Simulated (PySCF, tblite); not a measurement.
Isomers of C3H16Si4. Computed values, GFN2-xTB/tblite, gas phase, harmonic and unscaled. Against measured fundamentals such values can be off by several per cent, at times by over 20. Modes of hydrogen on silicon can be 10 to 20 % off. One conformer each.

Electronic energies: PBE0/pcSseg-1 single points on the GFN2-xTB geometries (PySCF, gas phase).

| SMILES | electronic energy, lowest = 0 (kJ/mol) |
| --- | --- |
| C[SiH2][C@H]([SiH3])[SiH2]C[SiH3] | 0.0 |
| [SiH3]C[SiH2]C[SiH2]C[SiH3] | 6.5 |
| CCC[SiH2][SiH2][SiH2][SiH3] | 53.2 |
| CC(C)[Si]([SiH3])([SiH3])[SiH3] | 61.9 |
| CCC[SiH2][SiH]([SiH3])[SiH3] | 47.6 |
| [SiH3]C[C@@H]([SiH3])C[SiH2][SiH3] | 125.5 |
| C[Si@@H](C[SiH3])C([SiH3])[SiH3] | 0.2 |

Problem. How do GFN2-xTB zero-point energies change the relative energies?

Solution. 
| SMILES | ZPE (kJ/mol) | of it from modes above 1550 cm⁻¹ | electronic (kJ/mol) | with ZPE, lowest = 0 (kJ/mol) | lowest mode (cm⁻¹) | rings |
| --- | --- | --- | --- | --- | --- | --- |
| C[SiH2][C@H]([SiH3])[SiH2]C[SiH3] | 422.3 | 240.0 | 0.0 | 0.6 | 28 | 0 |
| C[Si@@H](C[SiH3])C([SiH3])[SiH3] | 421.5 | 240.6 | 0.2 | 0.0 | 22 | 0 |
| [SiH3]C[SiH2]C[SiH2]C[SiH3] | 422.1 | 239.7 | 6.5 | 6.9 | 13 | 0 |
| CCC[SiH2][SiH]([SiH3])[SiH3] | 434.0 | 243.6 | 47.6 | 59.9 | 11i | 0 |
| CCC[SiH2][SiH2][SiH2][SiH3] | 434.5 | 242.7 | 53.2 | 66.0 | 12i | 0 |
| CC(C)[Si]([SiH3])([SiH3])[SiH3] | 432.9 | 245.0 | 61.9 | 73.2 | 8i | 0 |
| [SiH3]C[C@@H]([SiH3])C[SiH2][SiH3] | 421.8 | 234.2 | 125.5 | 125.6 | 39 | 0 |

The zero-point energies span 13.0 kJ/mol, from `C[Si@@H](C[SiH3])C([SiH3])[SiH3]` to `CCC[SiH2][SiH2][SiH2][SiH3]`. Slightly imaginary modes are left out of the zero-point energy: `CCC[SiH2][SiH]([SiH3])[SiH3]` 11.1i cm⁻¹, `CCC[SiH2][SiH2][SiH2][SiH3]` 11.6i cm⁻¹ and `CC(C)[Si]([SiH3])([SiH3])[SiH3]` 7.9i cm⁻¹. With it `C[Si@@H](C[SiH3])C([SiH3])[SiH3]` becomes the lowest.

Problem. And how do the electronic energies of GFN2-xTB itself compare?

Solution. `C[SiH2][C@H]([SiH3])[SiH2]C[SiH3]` 6.6; `C[Si@@H](C[SiH3])C([SiH3])[SiH3]` 9.2; `[SiH3]C[SiH2]C[SiH2]C[SiH3]` 10.9; `CCC[SiH2][SiH]([SiH3])[SiH3]` 52.2; `CCC[SiH2][SiH2][SiH2][SiH3]` 53.5; `CC(C)[Si]([SiH3])([SiH3])[SiH3]` 45.2; `[SiH3]C[C@@H]([SiH3])C[SiH2][SiH3]` 0.0 kJ/mol, lowest = 0. Against the energies above, taken from the same isomer `C[SiH2][C@H]([SiH3])[SiH2]C[SiH3]`, the largest difference is 132.1 kJ/mol.

Wall time of the runs with 23 atoms in the input: PBE0/pcSseg-1 NMR shielding in PySCF (7 runs), 46 s to 1.9 min each. They ran on one thread of various Arm Neoverse processors. Each time covers all that its run computed. The hosts were shared with other jobs, which can slow a run.
